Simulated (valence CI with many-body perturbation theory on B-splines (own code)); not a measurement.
## Md68+: electric-dipole lines

Level of theory: configuration interaction combined with many-body perturbation theory (CI+MBPT): five valence electrons over a frozen Dirac-Fock core [Ar] 3d10, radial functions for each j: 11 s, 11 p, 10 d, 8 f, 5 g, 2 h, with the one-electron correlation potential Σ1 (screened to all orders), the two-electron term Σ2, the three-electron term Σ3, Breit, model QED; selected single and double excitations, second order for the rest, scaled by the run's own slope (own B-spline code, finite nucleus).

No measured spectrum was set against this ion. As an estimate, large intervals hold to a few tenths of a per cent, small ones and those within an open d or f shell to about a per cent. Among the levels kept, up to 2100 cm⁻¹ of a level comes from second order outside the variational space, and about a tenth of that is noise between levels of different J, which matters for small intervals.

Lines 201 to 250 of 562 in falling wavelength, among levels below 1547.3 eV, chosen from the strongest by gf and those to the six lowest levels. Wavelengths and rates use the calculated energies. Electric multipoles are in the length gauge, E1 and E2 with the static RPA response of the core. Weak lines are less certain than strong ones. Lines between different terms over intervals too small for the method are left out, as are lines whose strength nearly cancels. Where a level lies close to another of its J and parity, the split of strength between their lines is uncertain. The highest levels of a list are the least certain.

Levels are named by their leading jj configuration (3d3/2^4 stands for four electrons in 3d with j = 3/2), which in mixed levels can hold well under half, so a name can repeat and another be missing. Letters in brackets count levels of one name in rising energy.

```tsv
λ vac (nm)	Upper	Lower	A (s⁻¹)	log gf	Branch %
3.439	(4s^2 4p1/2 4d3/2 4d5/2) J=9/2	(4s^2 4p1/2 4p3/2 4d3/2) J=7/2	2.97e+11	-0.28	82.3
3.439	(4s 4p1/2^2 4d5/2^2) J=5/2	(4s 4p1/2^2 4p3/2 4d5/2) J=7/2 [b]	1.00e+11	-0.97	4.0
3.436	(4s^2 4p1/2 4d5/2^2) J=7/2	(4s^2 4p1/2 4p3/2 4d5/2) J=5/2 [b]	2.40e+12	0.53	72.7
3.433	(4s 4p1/2^2 4d3/2 4d5/2) J=1/2	(4s 4p1/2^2 4p3/2 4d3/2) J=1/2 [b]	8.46e+11	-0.52	60.9
3.427	(4s^2 4p1/2 4d5/2 4f5/2) J=7/2 [b]	(4s^2 4p1/2 4p3/2 4f5/2) J=5/2 [c]	1.34e+12	0.27	55.3
3.425	(4s^2 4p1/2 4d5/2 4f5/2) J=5/2 [b]	(4s^2 4p1/2 4p3/2 4f5/2) J=3/2 [b]	8.98e+11	-0.02	38.5
3.424	(4s^2 4p1/2 4d5/2 4f5/2) J=9/2 [b]	(4s^2 4p1/2 4p3/2 4f5/2) J=7/2 [c]	1.64e+12	0.46	58.0
3.422	(4s 4p1/2^2 4d5/2^2) J=3/2	(4s 4p1/2^2 4p3/2 4d5/2) J=1/2	6.85e+11	-0.32	23.3
3.422	(4s 4p1/2^2 4d3/2 4d5/2) J=3/2 [b]	(4s 4p1/2^2 4p3/2 4d3/2) J=3/2 [b]	4.06e+11	-0.55	32.3
3.420	(4s^2 4p1/2 4d5/2^2) J=5/2	(4s^2 4p1/2 4p3/2 4d5/2) J=7/2 [b]	3.19e+11	-0.47	12.3
3.420	(4s^2 4p1/2 4d5/2 4f5/2) J=11/2	(4s^2 4p1/2 4p3/2 4f5/2) J=9/2	1.76e+12	0.57	82.7
3.419	(4s 4p1/2^2 4d3/2 4d5/2) J=9/2	(4s 4p1/2^2 4p3/2 4d3/2) J=7/2	2.06e+11	-0.44	55.9
3.417	(4s^2 4p1/2 4p3/2 4f5/2) J=5/2 [b]	(4s^2 4p1/2 4p3/2 4d3/2) J=5/2 [b]	2.29e+11	-0.62	2.2
3.410	(4s 4p1/2^2 4d5/2^2) J=9/2	(4s 4p1/2^2 4p3/2 4d5/2) J=7/2 [a]	1.36e+12	0.37	51.2
3.406	(4s^2 4p1/2 4d5/2^2) J=3/2	(4s^2 4p1/2 4p3/2 4d5/2) J=5/2 [b]	2.04e+11	-0.85	7.1
3.401	(4s^2 4p1/2 4d3/2 4f5/2) J=3/2 [a]	(4s^2 4p1/2 4d3/2^2) J=1/2	1.35e+11	-1.03	6.9
3.397	(4s^2 4p3/2^2 4d3/2) J=7/2	(4s 4p1/2^2 4p3/2 4d3/2) J=5/2 [a]	1.46e+11	-0.69	2.0
3.396	(4s^2 4p1/2 4d5/2 4f5/2) J=7/2 [a]	(4s^2 4p1/2 4p3/2 4f5/2) J=5/2 [b]	1.29e+11	-0.75	5.4
3.395	(4s^2 4p1/2 4d5/2^2) J=5/2	(4s^2 4p1/2 4p3/2 4d5/2) J=5/2 [b]	9.56e+10	-1.00	3.7
3.393	(4s^2 4p1/2 4p3/2 4d5/2) J=3/2 [a]	(4s^2 4p1/2 4p3/2^2) J=3/2	7.62e+11	-0.28	87.1
3.393	(4s^2 4p1/2 4d3/2 4d5/2) J=7/2	(4s^2 4p1/2 4p3/2 4d3/2) J=5/2 [a]	3.90e+11	-0.27	53.1
3.392	(4s 4p1/2^2 4d5/2^2) J=1/2	(4s 4p1/2^2 4p3/2 4d5/2) J=3/2 [b]	1.39e+12	-0.32	56.1
3.392	(4s 4p1/2^2 4d3/2 4d5/2) J=7/2 [a]	(4s 4p1/2^2 4p3/2 4d3/2) J=5/2 [a]	2.75e+11	-0.42	6.0
3.387	(4s 4p1/2^2 4p3/2 4d5/2) J=5/2 [a]	(4s 4p1/2^2 4p3/2^2) J=5/2	8.18e+11	-0.07	40.3
3.386	(4s^2 4p1/2 4d5/2 4f5/2) J=3/2 [b]	(4s^2 4p1/2 4p3/2 4f5/2) J=1/2	3.53e+11	-0.61	16.2
3.383	(4s^2 4p1/2 4d3/2 4d5/2) J=5/2	(4s^2 4p1/2 4p3/2 4d3/2) J=3/2 [a]	3.24e+11	-0.48	23.1
3.382	(4s^2 4p1/2 4d5/2 4f5/2) J=5/2 [a]	(4s^2 4p1/2 4p3/2 4f5/2) J=5/2 [b]	1.71e+11	-0.75	7.0
3.382	(4s^2 4p1/2 4d5/2 4f5/2) J=9/2 [a]	(4s^2 4p1/2 4p3/2 4f5/2) J=7/2 [b]	4.19e+11	-0.14	18.9
3.377	(4s^2 4p1/2 4d5/2 4f5/2) J=5/2 [a]	(4s^2 4p1/2 4p3/2 4f5/2) J=3/2 [a]	4.16e+11	-0.37	16.9
3.377	(4s 4p1/2^2 4d3/2 4d5/2) J=5/2 [a]	(4s 4p1/2^2 4p3/2 4d3/2) J=3/2 [a]	4.94e+11	-0.29	50.0
3.374	(4s^2 4p1/2 4d5/2 4f5/2) J=7/2 [a]	(4s^2 4p1/2 4p3/2 4f5/2) J=7/2 [b]	8.36e+10	-0.94	3.5
3.373	(4s^2 4p1/2 4d3/2 4d5/2) J=3/2 [b]	(4s^2 4p1/2 4p3/2 4d3/2) J=1/2 [b]	2.38e+11	-0.79	1.6
3.372	(4s^2 4p1/2 4d5/2 4f5/2) J=9/2 [a]	(4s^2 4p1/2 4p3/2 4f5/2) J=7/2 [a]	9.01e+11	0.19	40.8
3.372	(4s 4p1/2^2 4d5/2^2) J=5/2	(4s 4p1/2^2 4p3/2 4d5/2) J=3/2 [a]	2.32e+11	-0.62	9.2
3.369	(4s 4p1/2^2 4p3/2 4d5/2) J=1/2	(4s 4p1/2^2 4p3/2^2) J=1/2	1.27e+12	-0.36	84.0
3.369	(4s 4p1/2^2 4d3/2 4d5/2) J=5/2 [a]	(4s 4p1/2^2 4p3/2 4d3/2) J=5/2 [a]	2.67e+11	-0.57	27.0
3.368	(4s^2 4p1/2 4d3/2 4d5/2) J=5/2	(4s^2 4p1/2 4p3/2 4d3/2) J=5/2 [a]	6.04e+11	-0.21	43.0
3.366	(4s^2 4p1/2^2 4d5/2) J=5/2	(4s^2 4p1/2^2 4p3/2) J=3/2	1.16e+12	0.07	100.0
3.366	(4s^2 4p1/2 4p3/2 4d5/2) J=5/2 [a]	(4s^2 4p1/2 4p3/2^2) J=3/2	2.27e+11	-0.64	27.3
3.365	(4s^2 4p1/2 4d5/2 4f5/2) J=7/2 [a]	(4s^2 4p1/2 4p3/2 4f5/2) J=5/2 [a]	8.77e+11	0.08	36.5
3.365	(4s^2 4p1/2 4d5/2 4f5/2) J=7/2 [a]	(4s^2 4p1/2 4p3/2 4f5/2) J=7/2 [a]	3.10e+11	-0.38	12.9
3.363	(4s^2 4p1/2 4d3/2 4d5/2) J=3/2 [b]	(4s^2 4p1/2 4p3/2 4d3/2) J=3/2 [b]	5.94e+11	-0.39	4.1
3.361	(4s^2 4p1/2 4d5/2^2) J=1/2	(4s^2 4p1/2 4p3/2 4d5/2) J=1/2	7.44e+11	-0.60	27.6
3.360	(4s^2 4p1/2 4d5/2 4f5/2) J=5/2 [a]	(4s^2 4p1/2 4p3/2 4f5/2) J=7/2 [b]	9.97e+10	-0.99	4.1
3.359	(4s^2 4p1/2 4d5/2 4f5/2) J=3/2 [b]	(4s^2 4p1/2 4p3/2 4f5/2) J=5/2 [c]	3.48e+11	-0.63	16.0
3.359	(4s 4p1/2^2 4d5/2^2) J=1/2	(4s 4p1/2^2 4p3/2 4d5/2) J=1/2	7.05e+11	-0.62	28.5
3.353	(4s 4p1/2^2 4p3/2 4d5/2) J=3/2 [b]	(4s 4p1/2^2 4p3/2^2) J=3/2	1.56e+11	-0.98	2.5
3.353	(4s^2 4p1/2 4d5/2 4f5/2) J=1/2 [b]	(4s^2 4p1/2 4p3/2 4f5/2) J=1/2	9.73e+11	-0.48	44.2
3.351	(4s^2 4p1/2 4d5/2 4f5/2) J=5/2 [a]	(4s^2 4p1/2 4p3/2 4f5/2) J=5/2 [a]	3.44e+11	-0.46	14.0
3.351	(4s^2 4p1/2 4d5/2 4f5/2) J=5/2 [a]	(4s^2 4p1/2 4p3/2 4f5/2) J=7/2 [a]	1.67e+11	-0.77	6.8
```

Cost: a run of the calculation behind this needed 4.9 min (wall time) on one thread of Arm Neoverse V2. The host was shared with other jobs, which can slow a run.
